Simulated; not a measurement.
A set of 12 reactions (ligand exchange), with CCSD(T)/CBS values in kJ/mol:

```csv
reaction,ΔE
`C[CH](C)[SbH2]` + `N[SiH3]` → `[SiH3][NH][SbH2]` + `CCC`,-16.3
`B[C]1([AlH2])CC1` + `C[SiH2]N` → `C[SiH2][NH][AlH2]` + `BC1CC1`,-108.9
`BC1OC1=C` + `[CH2]1[NH][AlH]1` → `B[N]1[CH2][AlH]1` + `C=C1CO1`,-122.0
`[SiH3]O[CH2][ZnH]` + HBr → `[ZnH][Br]` + `CO[SiH3]`,-196.3
`O[SiH2]C(F)Br` + `C[SiH](O)F` → `C[SiH](F)O[SiH2]O` + `FCBr`,-144.6
`[SiH3][SiH2]O[SiH2]S` + H₂Te → `[SiH3][SiH2][TeH]` + `O[SiH2]S`,30.6
`N[SiH2][S][AlH2]` + `OCO` → `N[SiH2]OCO` + `[AlH2][SH]`,-28.5
`O=C1C[SiH]1[SiH3]` + `CC#CS` → `CC#CS[SiH3]` + `O=C1C[SiH2]1`,-46.0
`B[Si](O)(F)[SiH3]` + `[OH][GaH][SH]` → `[SiH3][O][GaH][SH]` + `B[SiH](O)F`,-111.2
`[SiH3][GeH2][GaH2]` + `CS[Si]O` → `CS[Si]O[SiH3]` + `[GaH2][GeH3]`,-64.3
`C[SiH](Cl)CN` + `S[SiH2]Cl` → `C[SiH](Cl)S[SiH2]Cl` + CH₃NH₂,-76.6
`[BH2][Zn][F]` + `C=C=CN` → `BNC=C=C` + `[F][ZnH]`,-167.0
```

Isolated molecules relaxed with PBE0-D4/def2-TZVP; ΔE leaves out vibrations. CCSD(T)/CBS adds triple-zeta CCSD(T) − MP2 to the extrapolated MP2 energy (def2 sets, frozen cores). This one scheme is used for every species. DFT in def2-TZVPP. B3LYP here is the variant with VWN-RPA as its local correlation; programs differ in this. def2 core potentials past Kr. For Br, Ga, Ge, Sb, Te outer-core shells are correlated without core-valence functions, which leaves a few kJ/mol of doubt a bond. Scalar relativity is left out up to krypton. One conformer a species, not always the lowest.

Question: Give the mean, mean absolute and largest difference (level minus CCSD(T)/CBS, kJ/mol) for: PBE-D4, B3LYP-D4, ωB97M-V, PBE, PBE0, B3LYP, MP2/def2-TZVPP, SCS-MP2/def2-TZVPP, CCSD(T)/def2-TZVPP, HF/def2-QZVPP, MP2/def2-QZVPP, HF/CBS(def2), MP2/CBS(def2), CCSD/CBS(def2). (Best estimate.)

Answer: The calculation gave: 
| level | mean | mean absolute | largest |
| --- | --- | --- | --- |
| PBE-D4 | 8.2 | 10.1 | 30.3 |
| B3LYP-D4 | -0.8 | 4.0 | 9.7 |
| ωB97M-V | -0.3 | 2.6 | 5.9 |
| PBE | 8.1 | 10.9 | 30.7 |
| PBE0 | 3.9 | 6.4 | 19.6 |
| B3LYP | -1.0 | 4.6 | -9.8 |
| MP2/def2-TZVPP | -2.5 | 4.3 | -10.0 |
| SCS-MP2/def2-TZVPP | -4.1 | 6.1 | -14.5 |
| CCSD(T)/def2-TZVPP | 0.0 | 3.4 | 7.5 |
| HF/def2-QZVPP | -14.1 | 18.8 | -40.2 |
| MP2/def2-QZVPP | -2.8 | 4.1 | -9.8 |
| HF/CBS(def2) | -14.2 | 19.0 | -40.3 |
| MP2/CBS(def2) | -2.5 | 4.1 | -10.1 |
| CCSD/CBS(def2) | -1.5 | 2.6 | -5.5 |

The largest T1 diagnostic in the set is 0.018, for `[F][ZnH]` (customary mark 0.02).

CCSD(T)/CBS is a level of theory with its own doubt, and the functionals carry their triple-zeta basis error, so these figures describe this set and don't rank the functionals.

Wall times of runs on species here (2 to 13 atoms): PBE-D4/def2-TZVPP single point (48 runs), 0.3 to 4.3 s each on 2 to 4 threads, plus one NVIDIA H100 GPU for 2 of the runs; B97M-V/def2-TZVPP single point (36 runs), 0.9 to 16 s each on 2 to 4 threads; CCSD(T)/def2-QZVPP single point (7 runs), 3 to 59 s each on 2 to 4 threads, plus one NVIDIA H100 GPU for 3 of the runs; PBE0-D4/def2-TZVP vibrational analysis (35 runs), 1.5 s to 3.6 min each on 2 to 4 threads, plus one NVIDIA H100 GPU for 2 of the runs. They ran on various AMD EPYC, Arm Neoverse and Intel Xeon processors (where recorded). Some hosts and some GPUs were shared, so the times are rough. The program was a development build.
